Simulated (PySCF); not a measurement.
## Bonding in `CC/C(=N/[SiH2]N)C(F)(F)F`

Compound: C₄H₉F₃N₂Si.
SMILES with atom numbers: `[CH3:1][CH2:2]/[C:3](=[N:4]/[SiH2:5][NH2:6])[C:7]([F:8])([F:9])[F:10]` (hydrogens: H11, H12, H13 on C1; H14, H15 on C2; H16, H17 on Si5; H18, H19 on N6)

Structure used (GFN2-xTB), in Å, numbered top down from 1:
```
atom  x, y, z in Å
C1    -2.009   -1.181   -0.930
C2    -1.766    0.301   -0.697
C3    -0.448    0.555   -0.035
N4     0.348   -0.340    0.290
Si5    1.882   -0.364    1.097
N6     2.702   -1.515    0.120
C7    -0.133    2.040    0.213
F8     0.916    2.453   -0.516
F9    -1.151    2.863   -0.090
F10    0.171    2.274    1.500
H11   -2.969   -1.334   -1.414
H12   -1.224   -1.592   -1.558
H13   -1.997   -1.714    0.017
H14   -2.553    0.729   -0.068
H15   -1.785    0.851   -1.643
H16    1.487   -0.747    2.459
H17    2.712    0.835    1.090
H18    3.627   -1.802    0.390
H19    2.182   -2.302   -0.234
```

Bond orders from the PBE0/pcSseg-1 density (PySCF). The structure is a single GFN2-xTB conformer in the gas phase; no vibrational or solvent corrections.

Q: Where do the orders between heavy atoms depart from those drawn in the SMILES?

A: The largest departure is 0.096, at N4–Si5 (drawn single, 0.904).

Q: Give the Mayer order of every bond between heavy atoms, beside its length.

A: 
```csv
bond,drawn as,length (Å),Mayer order
C1–C2,single,1.520,1.086
C2–C3,single,1.497,0.942
C3–N4,double,1.241,1.982
N4–Si5,single,1.733,0.904
Si5–N6,single,1.719,1.071
C3–C7,single,1.538,0.921
C7–F8,single,1.342,0.997
C7–F9,single,1.344,0.992
C7–F10,single,1.343,0.983
```

Bonds between the same two heavy elements. C–C: lowest C3–C7 (0.921, 1.538 Å), highest C1–C2 (1.086, 1.520 Å); in 1 of the 3 pairs the longer bond (by over 0.003 Å) has the higher order (by 0.02 or more). N–Si: lowest N4–Si5 (0.904, 1.733 Å), highest Si5–N6 (1.071, 1.719 Å). C–F: all 3 within 0.02 of one another (0.983 to 0.997).

Q: And the bonds to hydrogen?

A: C–H: 0.92 to 0.96 (5 bonds); H–Si: 0.88 to 0.90 (2 bonds); H–N: 0.94 to 0.95 (2 bonds).

Q: Sum the orders of all bonds at each heavy atom with more than one neighbour and set the sums beside the valence in the SMILES.

A: C1 3.971 (drawn 4), C2 3.874 (drawn 4), C3 3.845 (drawn 4), N4 2.886 (drawn 3), Si5 3.752 (drawn 4), N6 2.966 (drawn 3), C7 3.893 (drawn 4). Orders between atoms that aren't bonded are not in these sums.

For a closed shell the Mayer order of atoms A and B is Σ (PS)μν (PS)νμ over the basis functions μ on A and ν on B, with P the density and S the overlap matrix.

Timing: the PBE0/pcSseg-1 NMR shielding run behind this (19 atoms in its input) needed 83 s (wall time) on one thread of Arm Neoverse N1, with a peak memory of 0.97 GiB. The host was shared, so the time is rough.
